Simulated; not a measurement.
Start from `N[SiH2][SiH](O)O` and change one atom or group to get `O[SiH](O)[SiH2]F`.

PBE0-D4/def2-TZVP geometries, multiplicity 1. Each molecule was computed in one conformer, which needn't be the lowest.

```
                                          property  `N[SiH2][SiH](O)O`
                 LUMO energy (PBE/def2-TZVPP) / eV               -1.15
             LUMO energy (ωB97M-V/def2-TZVPP) / eV                1.32
size of the dipole moment (ωB97M-V/def2-TZVPP) / D                1.75
              HOMO–LUMO gap (PBE0/def2-TZVPP) / eV                6.95
             HOMO–LUMO gap (B3LYP/def2-TZVPP) / eV                6.52
    zero-point energy (PBE0-D4/def2-TZVP) / kJ/mol               213.7
```

Question: Give the same properties after the change, and the shifts. (An estimate is asked.)

Answer: the program gave:
| property | `O[SiH](O)[SiH2]F` | shift |
| --- | --- | --- |
| LUMO energy (PBE/def2-TZVPP) / eV | -1.71 | -0.56 |
| LUMO energy (ωB97M-V/def2-TZVPP) / eV | 0.89 | -0.43 |
| size of the dipole moment (ωB97M-V/def2-TZVPP) / D | 1.33 | -0.42 |
| HOMO–LUMO gap (PBE0/def2-TZVPP) / eV | 7.12 | 0.17 |
| HOMO–LUMO gap (B3LYP/def2-TZVPP) / eV | 6.73 | 0.21 |
| zero-point energy (PBE0-D4/def2-TZVP) / kJ/mol | 152.0 | -61.7 |

With PBE0 the HOMO falls by 0.72 eV and the LUMO falls by 0.55 eV, so the gap widens by about 0.17 eV. PBE moves the HOMO by -0.76 eV and ωB97M-V by -0.62 eV. The zero-point energy changes by -61.7 kJ/mol with -6 modes. Dipoles are sizes alone; their direction can turn.

Positive LUMOs are unbound, so they and the gaps depend on the basis.

B3LYP here is the variant with VWN-RPA as its local correlation; programs differ in this.

Wall-clock times of runs on species here (10 to 12 atoms): PBE0-D4/def2-TZVPP single point (2 runs), 1.8 to 3.5 s each; B97M-V/def2-TZVPP single point (2 runs), 3.5 to 9.5 s each; wB97M-V/def2-TZVPP single point (2 runs), 4.9 to 13 s each; PBE0-D4/def2-TZVP relaxation (2 runs), 30 to 90 s each; PBE0-D4/def2-TZVP vibrational analysis (2 runs), 66 s to 2.9 min each. They ran on 4 threads of Arm Neoverse V1 or Intel Xeon 6975P-C. The hosts were shared, so the times are rough. The program was a development build.
